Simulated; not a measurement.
The numbers below are computed, except where a source is named.
All-electron atom: Te III in [Kr] 4d9.75 5s2 5p2 5d0.25 (fractional occupations, a model configuration).

Level of theory: Dirac Kohn-Sham, exchange-only LDA, spin-unpolarised, spherical densities, finite nucleus; open shells are shared between the two j in proportion to 2j + 1; Fermi nuclear charge, rms radius 4.7423 fm (a radial shooting solver on a logarithmic mesh with Libxc functionals).

Energy parts (eV):
part                   energy
total             -184617.392
kinetic            195287.268
electron-nucleus  -447772.981
Hartree             72348.962
exchange            -4480.641

Orbitals (lengths in bohr, moments of r in powers of bohr; <r^-3> diverges for s and p1/2):
| orbital | occ. | eigenvalue (eV) | <1/r> | <r> | <r^-3> | <r^2> | small-component weight |
|---|---|---|---|---|---|---|---|
| 1s1/2 | 2 | -31588.59 | 55.52 | 0.02784 | - | 0.001050 | 3.66e-02 |
| 2s1/2 | 2 | -4861.027 | 12.93 | 0.1195 | - | 0.01691 | 7.79e-03 |
| 2p1/2 | 2 | -4558.260 | 12.92 | 0.1009 | - | 0.01251 | 7.82e-03 |
| 2p3/2 | 4 | -4284.175 | 11.95 | 0.1064 | 4901 | 0.01380 | 7.44e-03 |
| 3s1/2 | 2 | -983.4444 | 4.595 | 0.3224 | - | 0.1189 | 2.29e-03 |
| 3p1/2 | 2 | -858.7084 | 4.509 | 0.3126 | - | 0.1136 | 2.23e-03 |
| 3p3/2 | 4 | -807.6451 | 4.270 | 0.3241 | 932.1 | 0.1219 | 2.13e-03 |
| 3d3/2 | 4 | -586.6885 | 4.125 | 0.2949 | 148.4 | 0.1031 | 2.01e-03 |
| 3d5/2 | 6 | -575.9985 | 4.064 | 0.2985 | 137.7 | 0.1055 | 1.98e-03 |
| 4s1/2 | 2 | -184.2784 | 1.841 | 0.7638 | - | 0.6600 | 6.49e-04 |
| 4p1/2 | 2 | -141.2952 | 1.730 | 0.8000 | - | 0.7305 | 5.87e-04 |
| 4p3/2 | 4 | -131.4524 | 1.652 | 0.8289 | 179.7 | 0.7841 | 5.54e-04 |
| 4d3/2 | 3.9 | -62.6653 | 1.391 | 0.9579 | 21.27 | 1.077 | 4.12e-04 |
| 4d5/2 | 5.85 | -61.1673 | 1.371 | 0.9698 | 19.53 | 1.104 | 4.03e-04 |
| 5s1/2 | 2 | -32.8461 | 0.6682 | 1.957 | - | 4.307 | 1.18e-04 |
| 5p1/2 | 0.666667 | -23.0169 | 0.5718 | 2.262 | - | 5.792 | 8.82e-05 |
| 5p3/2 | 1.33333 | -21.8863 | 0.5490 | 2.345 | 20.63 | 6.219 | 8.26e-05 |
| 5d3/2 | 0.1 | -10.0663 | 0.3593 | 3.523 | 1.353 | 14.19 | 3.75e-05 |
| 5d5/2 | 0.15 | -9.9718 | 0.3559 | 3.556 | 1.254 | 14.45 | 3.70e-05 |

The highest occupied level is 5d5/2 at -9.972 eV. The density falls to 0.001 e/bohr^3 at r = 4.06 bohr. The electron density at the nucleus is 2.27e+05 e/bohr^3.

Time and hardware: the calculation behind this needed 0.16 s of wall time on one thread (processor not recorded).
